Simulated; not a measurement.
Values are calculated unless marked as measured or tabulated.
All-electron atom: C IV in 1s1 2s2 (not the ground configuration). Level of theory: scalar-relativistic Kohn-Sham, PBEsol, spin-polarised, spherical densities, finite nucleus; open shells are filled with parallel spins first; Fermi nuclear charge, rms radius 2.4702 fm (a radial shooting solver on a logarithmic mesh with Libxc functionals).

Unscreened Slater integrals over Kohn-Sham orbitals (hartree). They are taken over the spin-up orbitals.

integral,value
"F0(2s,2s)",0.77883
"F0(2s,1s)",1.0889
"G0(2s,1s)",0.096785
"F0(1s,1s)",3.7022

Cost: the run behind this took 0.06 s of wall time on one thread (processor not recorded).
